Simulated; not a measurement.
Species: Db X. Configuration: [Rn] 5f10 (the NIST ground configuration). Calculated with a radial shooting solver on a logarithmic mesh with Libxc functionals: scalar-relativistic Kohn-Sham, PBEsol, spin-polarised, spherical densities, point nucleus; open shells are filled with parallel spins first (spin-orbit coupling, left out, can overturn this in heavy ions).

Normalised radial functions P(r) = r R(r), r in bohr:

r,5d down,6d up
0.0004774,0.0000,0.0000
0.0006419,0.0000,0.0000
0.0008561,0.0000,0.0000
0.001151,0.0001,0.0000
0.001535,0.0002,0.0001
0.002064,0.0004,0.0002
0.002753,0.0008,0.0004
0.003701,0.0017,0.0008
0.004976,0.0037,0.0016
0.006637,0.0077,0.0034
0.008923,0.0162,0.0070
0.0119,0.0326,0.0142
0.016,0.0648,0.0282
0.02134,0.1215,0.0528
0.02869,0.2177,0.0945
0.03858,0.3573,0.1549
0.05145,0.5117,0.2212
0.06917,0.6092,0.2619
0.09226,0.5104,0.2160
0.124,0.0996,0.0340
0.1654,-0.4916,-0.2209
0.2224,-0.8464,-0.3566
0.2991,-0.4583,-0.1507
0.3989,0.5246,0.2885
0.5363,1.3491,0.5285
0.7153,1.3514,0.2082
0.9616,0.7839,-0.4780
1.283,0.2809,-0.9385
1.724,0.0544,-0.8610
2.318,0.0049,-0.4436
3.092,0.0002,-0.1250
4.157,0.0000,-0.0151

5d down: eigenvalue -326.30 eV, 2 radial nodes at r = 0.131, 0.346 bohr, <r> = 0.664 bohr, 90 % of the charge inside 0.958 bohr. 6d up (empty): eigenvalue -112.58 eV, 3 radial nodes at r = 0.129, 0.332, 0.787 bohr, <r> = 1.53 bohr, 90 % of the charge inside 2.16 bohr.

Cost: the calculation behind this needed 0.49 s of wall time on one thread (processor not recorded).
